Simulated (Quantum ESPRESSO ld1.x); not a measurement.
ld1.x (Quantum ESPRESSO 7.5) input

```
 &input
    zed=97.4,
    iswitch=1,
    rel=2,
    dft='BLYP',
    config='[Rn] 5f9',
    rel_dist='energy',
    verbosity='high',
    lsmall=.true.,
    prefix='ld1',
    max_out_wfc=37,
    file_charge='ld1.rho',
 /
```

Command: `OMP_NUM_THREADS=1 ld1.x < ld1.in > ld1.out`

It prints (banner and zero overlaps left out):

```
     Program LD1 v.7.5 starts

     --------------------------- All-electron run ----------------------------

     dirac relativistic calculation

     atomic number is 97.40
     dft =BLYP   lsd =0 sic =0 latt =0  beta=0.20 tr2=1.0E-14
     Exchange-correlation= BLYP
                           (   1   3   1   3   0   0   0)
     mesh =2149 r(mesh) = 100.00036 a.u. xmin = -8.00 dx = 0.00800
     1 Ry =  13.60569312 eV, c = 137.03599908

     n l j   nl                  e(Ry)          e(Ha)          e(eV)
     Spin orbit split results
     1 0 0.5 1S 1( 2.00)   -9805.340007286   -4902.670003643-133408.4471058
     2 0 0.5 2S 1( 2.00)   -1873.005845651    -936.502922826 -25483.5427535
     2 1 0.5 2P 1( 2.00)   -1808.517545054    -904.258772527 -24606.1347256
     2 1 1.5 2P 1( 4.00)   -1432.903909789    -716.451954894 -19495.6508713
     3 0 0.5 3S 1( 2.00)    -482.244499319    -241.122249660  -6561.2706680
     3 1 0.5 3P 1( 2.00)    -453.093502881    -226.546751440  -6164.6511562
     3 1 1.5 3P 1( 4.00)    -365.239096869    -182.619548435  -4969.3310685
     4 0 0.5 4S 1( 2.00)    -127.847328712     -63.923664356  -1739.4515211
     4 1 0.5 4P 1( 2.00)    -114.528151333     -57.264075666  -1558.2348810
     4 1 1.5 4P 1( 4.00)     -90.967655625     -45.483827812  -1237.6780066
     3 2 1.5 3D 1( 4.00)    -320.469815858    -160.234907929  -4360.2139697
     3 2 2.5 3D 1( 6.00)    -303.284151033    -151.642075517  -4126.3910880
     5 0 0.5 5S 1( 2.00)     -30.118598897     -15.059299448   -409.7844139
     5 1 0.5 5P 1( 2.00)     -24.736345919     -12.368172960   -336.5551316
     5 1 1.5 5P 1( 4.00)     -18.779479423      -9.389739712   -255.5078340
     4 2 1.5 4D 1( 4.00)     -70.206640971     -35.103320486   -955.2100122
     4 2 2.5 4D 1( 6.00)     -65.973201681     -32.986600841   -897.6111364
     6 0 0.5 6S 1( 2.00)      -5.447349419      -2.723674709    -74.1149645
     5 2 1.5 5D 1( 4.00)     -10.977408154      -5.488704077   -149.3552466
     5 2 2.5 5D 1( 6.00)     -10.092960843      -5.046480422   -137.3217279
     4 3 2.5 4F 1( 6.00)     -38.621572523     -19.310786261   -525.4732637
     4 3 3.5 4F 1( 8.00)     -37.466459286     -18.733229643   -509.7571474
     6 1 0.5 6P 1( 2.00)      -3.863895219      -1.931947610    -52.5709726
     6 1 1.5 6P 1( 4.00)      -2.923384933      -1.461692467    -39.7746783
     5 3 2.5 5F 1( 6.00)      -1.738719377      -0.869359688    -23.6564823
     5 3 3.5 5F 1( 3.00)      -1.623815504      -0.811907752    -22.0931354
     Averaged results
     1 0     1S 1( 2.00)   -9805.340007286   -4902.670003643-133408.4471058
     2 0     2S 1( 2.00)   -1873.005845651    -936.502922826 -25483.5427535
     2 1     2P 1( 6.00)   -1558.108454877    -779.054227439 -21199.1454894
     3 0     3S 1( 2.00)    -482.244499319    -241.122249660  -6561.2706680
     3 1     3P 1( 6.00)    -394.523898873    -197.261949436  -5367.7710978
     4 0     4S 1( 2.00)    -127.847328712     -63.923664356  -1739.4515211
     4 1     4P 1( 6.00)     -98.821154194     -49.410577097  -1344.5302980
     3 2     3D 1(10.00)    -310.158416963    -155.079208482  -4219.9202407
     5 0     5S 1( 2.00)     -30.118598897     -15.059299448   -409.7844139
     5 1     5P 1( 6.00)     -20.765101589     -10.382550794   -282.5235999
     4 2     4D 1(10.00)     -67.666577397     -33.833288699   -920.6506868
     6 0     6S 1( 2.00)      -5.447349419      -2.723674709    -74.1149645
     5 2     5D 1(10.00)     -10.446739767      -5.223369884   -142.1351354
     4 3     4F 1(14.00)     -37.961507816     -18.980753908   -516.4926258
     6 1     6P 1( 6.00)      -3.236888362      -1.618444181    -44.0401097
     5 3     5F 1( 9.00)      -1.673060021      -0.836530011    -22.7631412

     final scf error:  4.7E-15 reached in  36 iterations

     Etot =  -65159.167049 Ry,  -32579.583524 Ha, -886535.631012 eV

     Ekin =   82880.973415 Ry,   41440.486708 Ha, 1127653.090022 eV
     Encl = -170927.703309 Ry,  -85463.851654 Ha,-2325589.877435 eV
     Eh   =   23956.296073 Ry,   11978.148037 Ha,  325942.012734 eV
     Exc  =   -1068.733228 Ry,    -534.366614 Ha,  -14540.856333 eV
```

Run on one thread of a shared host, so times are rough (Intel(R) Xeon(R) Processor @ 2.60GHz): 0.55 s of CPU time, 1.8 s wall, 36 iterations on 2149 mesh points.
